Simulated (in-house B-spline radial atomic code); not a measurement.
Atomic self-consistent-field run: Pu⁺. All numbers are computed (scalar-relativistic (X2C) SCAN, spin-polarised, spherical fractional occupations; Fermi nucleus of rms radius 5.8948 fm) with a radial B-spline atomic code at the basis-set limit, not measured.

Command:
```bash
python run_scf.py task.json out
```
Settings (nuclear radius in fm, mass in u):
```
Z                94
configuration    [Rn] 5f6 7s1
hamiltonian      x2c
method           scan,scan
spin_polarised   True
nucleus          fermi
rms_radius       5.8948
atomic_mass      244.0642
speed_of_light   137.035999084
```

Output (hartree, bohr):
```
 radial grid: 80 intervals, B-splines of order 8, outer radius 60 bohr

 iter        energy (Eh)    residual
    1      -29581.417783    4.56e-01
    2      -29581.448284    3.82e-03
    3      -29581.448564    2.80e-03
    4      -29581.448605    1.06e-03
    5      -29581.448598    6.57e-04
    6      -29581.448608    3.47e-04
    7      -29581.448613    1.38e-05
    8      -29581.448613    1.03e-05
    9      -29581.448613    1.15e-06
   10      -29581.448613    1.70e-07

 total energy                    -29581.44861
 kinetic                           36651.1517
 electron-nucleus                 -76754.4806
 Hartree                           11028.8244
 exchange-correlation               -506.9441

 orbital      occ     eigenvalue          <r>       <r^2>       <1/r>       r_max
 1s up      1.000     -4474.1392    0.0122702 0.000218592     148.237    0.006726
 1s down    1.000     -4474.1389    0.0122702 0.000218592     148.236    0.006726
 2s up      1.000      -844.5068    0.0544205  0.00358536      35.628     0.04646
 2s down    1.000      -844.5052    0.0544203  0.00358534     35.6282     0.04646
 2p up      3.000      -702.6575    0.0511098  0.00322165     25.5138     0.03925
 2p down    3.000      -702.6562    0.0511096  0.00322162     25.5139     0.03925
 3s up      1.000      -215.4702     0.142384   0.0233726     12.5213      0.1324
 3s down    1.000      -215.4504     0.142377   0.0233706     12.5223      0.1324
 3p up      3.000      -175.9383     0.146562   0.0250548     9.88663      0.1349
 3p down    3.000      -175.9162     0.146554   0.0250523     9.88736      0.1349
 3d up      5.000      -139.9679     0.134647   0.0211998     8.89547       0.111
 3d down    5.000      -139.9482     0.134637   0.0211968     8.89609       0.111
 4s up      1.000       -56.0251      0.30907     0.10797     5.24467      0.2952
 4s down    1.000       -56.0089     0.309095    0.107982     5.24355      0.2952
 4p up      3.000       -42.9816     0.332116    0.125427     4.33277      0.3145
 4p down    3.000       -42.9666     0.332113    0.125418     4.33233      0.3145
 4d up      5.000       -29.4026     0.346201    0.137989     3.83923      0.3188
 4d down    5.000       -29.3842     0.346155    0.137939     3.83924      0.3188
 5s up      1.000       -12.6980     0.641619    0.460015     2.29293      0.6103
 5s down    1.000       -12.6386     0.640929     0.45919     2.29713      0.6098
 5p up      3.000        -8.6141     0.718644    0.579364      1.9132       0.677
 5p down    3.000        -8.5350     0.717767    0.578422     1.91783      0.6756
 4f up      7.000       -15.5936     0.340964    0.135837     3.47936      0.2762
 4f down    7.000       -15.5646     0.340822    0.135681     3.47995      0.2763
 5d up      5.000        -4.1836     0.843961    0.808872     1.57417      0.7646
 5d down    5.000        -4.0738     0.843573    0.809705     1.57833      0.7612
 6s up      1.000        -2.0424      1.42957     2.28634    0.942336         1.3
 6s down    1.000        -1.9795      1.44302     2.33135     0.93334       1.302
 6p up      3.000        -1.0992      1.77628     3.55744    0.726927       1.556
 6p down    3.000        -1.0266      1.77511     3.54867    0.727888       1.566
 5f up      6.000        -0.3314      1.39716     2.46555    0.973521      0.9987
 7s up      1.000        -0.3507      3.68712     15.2324     0.34439       3.306
```

Run time, properties included: 1.4 s on 1 thread of Arm Neoverse N1, with other jobs on the host.

One-electron X2C: radii and densities carry no picture-change correction, so inner-shell <1/r> comes out high (for 1s by about 2 % at Z = 33, 5 % at 54, 10 % at 75, 30 % at 118) and <r> low.
